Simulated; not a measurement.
Input (B3LYP-D3(BJ)/def2-TZVP):

Input:
```yaml
crystal:
  periodic: [false, false, false]
  atoms:
    - {symbol: Mo, position_ang: [-1.05985773, -0.88683202, -0.95801317]}
    - {symbol: O, position_ang: [0.92174944, 0.76103483, 0.77076812]}
    - {symbol: C, position_ang: [0.20005609, 0.16327044, 0.14707035]}
basis:
  gaussian:
    orbitals: def2-TZVP
hamiltonian:
  xc: b3lyp
  dispersion: d3bj
magnetization: {spin_polarized: true, initial_magnetization: 4}
relax: {f_tol: 0.002, max_steps: 150}
```

Output:

```
Functional definition: B3LYP
integrals: 0.03 GiB planned
702 factors; their error is unknown
mean field: 0.35 GiB planned
mean field evaluation 1: about -4932.6951 eV, gradient 3.7e1 eV
mean field evaluation 2: about -4900.9542 eV, gradient 8.9e1 eV
mean field evaluation 4: about -4937.6548 eV, gradient 1.7e1 eV
mean field evaluation 8: about -4939.0221 eV, gradient 3.7e-1 eV
mean field evaluation 16: about -4939.0947 eV, gradient 2.3e-3 eV
mean field evaluation 32: about -4939.0952 eV, gradient 6.7e-3 eV
mean field evaluation 64: about -4939.0947 eV, gradient 2.3e-3 eV
mean field evaluation 96: about -4939.0947 eV, gradient 2.2e-5 eV
mean field evaluation 128: about -4939.0947 eV, gradient 7.9e-3 eV
mean field evaluation 160: about -4939.0676 eV, gradient 2.3e0 eV
mean field -4939.09469515 eV, -181.5083822082 hartree, gradient 1.7e-11 eV, S^2 6.064609; 7 other end points of the search recorded, 0 dependent functions left out
the calculation of the forces begins
reference -4939.09489903 eV, -181.5083897006 hartree; 16, 12 occupied and 86, 90 virtual orbitals, 702 factors
relax step   1: F+E_penalty+E_count = -4939.20714048 eV  Δ(F+E_penalty+E_count) = +0.000e0 eV  max|allowed force component| = 2.785e0 eV/Å  Δτ_max = 0.0000 Å  (1015 SCF iters, accepted)
these checks for a lower state are left out or cut short: starts, cluster_reference, orbital_swaps, neighbouring_geometries, increment
integrals: 0.03 GiB planned
702 factors; their error is unknown
mean field: 0.35 GiB planned
mean field evaluation 192: about -4939.1704 eV, gradient 5.8e-7 eV
mean field -4939.17042491 eV, -181.5111652256 hartree, gradient 1.2e-11 eV, S^2 6.067376; 0 other end points of the search recorded, 0 dependent functions left out
the calculation of the forces begins
reference -4939.17062871 eV, -181.5111727150 hartree; 16, 12 occupied and 86, 90 virtual orbitals, 702 factors
relax step   2: F+E_penalty+E_count = -4939.28282040 eV  Δ(F+E_penalty+E_count) = -7.568e-2 eV  max|allowed force component| = 5.180e-1 eV/Å  Δτ_max = 0.0189 Å  (297 SCF iters, accepted)
these checks for a lower state are left out or cut short: starts, cluster_reference, orbital_swaps, neighbouring_geometries, increment
integrals: 0.03 GiB planned
702 factors; their error is unknown
mean field: 0.35 GiB planned
mean field -4939.17470249 eV, -181.5113224236 hartree, gradient 1.4e-8 eV, S^2 6.063206; 0 other end points of the search recorded, 0 dependent functions left out
the calculation of the forces begins
reference -4939.17490624 eV, -181.5113299113 hartree; 16, 12 occupied and 86, 90 virtual orbitals, 702 factors
relax step   3: F+E_penalty+E_count = -4939.28717025 eV  Δ(F+E_penalty+E_count) = -4.350e-3 eV  max|allowed force component| = 6.623e-2 eV/Å  Δτ_max = 0.0136 Å  (298 SCF iters, accepted)
these checks for a lower state are left out or cut short: starts, cluster_reference, orbital_swaps, neighbouring_geometries, increment
integrals: 0.03 GiB planned
702 factors; their error is unknown
mean field: 0.35 GiB planned
mean field evaluation 224: about -4939.1054 eV, gradient 1.7e-3 eV
mean field -4939.17464310 eV, -181.5113202411 hartree, gradient 1.8e-10 eV, S^2 6.065106; 0 other end points of the search recorded, 0 dependent functions left out
the calculation of the forces begins
reference -4939.17484684 eV, -181.5113277286 hartree; 16, 12 occupied and 86, 90 virtual orbitals, 702 factors
relax step   4: F+E_penalty+E_count = -4939.28707779 eV  Δ(F+E_penalty+E_count) = +9.245e-5 eV  max|allowed force component| = 1.471e-1 eV/Å  Δτ_max = 0.0043 Å  (294 SCF iters, rejected (line search))
these checks for a lower state are left out or cut short: starts, cluster_reference, orbital_swaps, neighbouring_geometries, increment
integrals: 0.03 GiB planned
702 factors; their error is unknown
mean field: 0.35 GiB planned
mean field evaluation 256: about -4939.1749 eV, gradient 1.1e-5 eV
mean field evaluation 288: about -4939.1749 eV, gradient 4.8e-8 eV
mean field evaluation 320: about -4939.1749 eV, gradient 3.9e-8 eV
mean field evaluation 352: about -4939.1749 eV, gradient 3.4e-8 eV
mean field -4939.17493297 eV, -181.5113308936 hartree, gradient 3.4e-8 eV, S^2 6.064051; 0 other end points of the search recorded, 0 dependent functions left out
the calculation of the forces begins
reference -4939.17513672 eV, -181.5113383814 hartree; 16, 12 occupied and 86, 90 virtual orbitals, 702 factors
relax step   5: F+E_penalty+E_count = -4939.28738635 eV  Δ(F+E_penalty+E_count) = -2.161e-4 eV  max|allowed force component| = 2.138e-2 eV/Å  Δτ_max = 0.0021 Å  (561 SCF iters, accepted)
these checks for a lower state are left out or cut short: starts, cluster_reference, orbital_swaps, neighbouring_geometries, increment
integrals: 0.03 GiB planned
702 factors; their error is unknown
mean field: 0.35 GiB planned
mean field evaluation 384: about -4939.1750 eV, gradient 2.9e-2 eV
mean field evaluation 416: about -4939.1750 eV, gradient 2.2e-4 eV
mean field -4939.17496531 eV, -181.5113320823 hartree, gradient 1.8e-10 eV, S^2 6.064461; 0 other end points of the search recorded, 0 dependent functions left out
the calculation of the forces begins
reference -4939.17516907 eV, -181.5113395702 hartree; 16, 12 occupied and 86, 90 virtual orbitals, 702 factors
relax step   6: F+E_penalty+E_count = -4939.28741167 eV  Δ(F+E_penalty+E_count) = -2.532e-5 eV  max|allowed force component| = 7.308e-5 eV/Å  Δτ_max = 0.0010 Å  (413 SCF iters, accepted)
integrals: 0.03 GiB planned
702 factors; their error is unknown
mean field: 0.35 GiB planned
mean field evaluation 448: about -4939.1755 eV, gradient 5.6e-3 eV
mean field evaluation 480: about -4939.1750 eV, gradient 5.6e-6 eV
mean field evaluation 512: about -4939.1750 eV, gradient 1.2e-4 eV
mean field evaluation 544: about -4938.6953 eV, gradient 4.8e0 eV
mean field -4939.17496531 eV, -181.5113320823 hartree, gradient 5.5e-10 eV, S^2 6.064461; 8 other end points of the search recorded, 0 dependent functions left out
the calculation of the forces begins
reference -4939.17516907 eV, -181.5113395702 hartree; 16, 12 occupied and 86, 90 virtual orbitals, 702 factors
Total energy: -4939.28761542 eV, -181.5154718974 hartree
Atom 0 at    -1.049283    -0.877453    -0.947334 Å, force    -0.000073    -0.000055    -0.000051 eV/Å
Atom 1 at     0.926696     0.766118     0.777491 Å, force     0.000040     0.000043     0.000056 eV/Å
Atom 2 at     0.184534     0.148808     0.129668 Å, force     0.000033     0.000012    -0.000005 eV/Å
Dipole moment:    -0.540407    -0.449499    -0.471722 e Å
```

The spin state was set by rule; other spins were not relaxed.
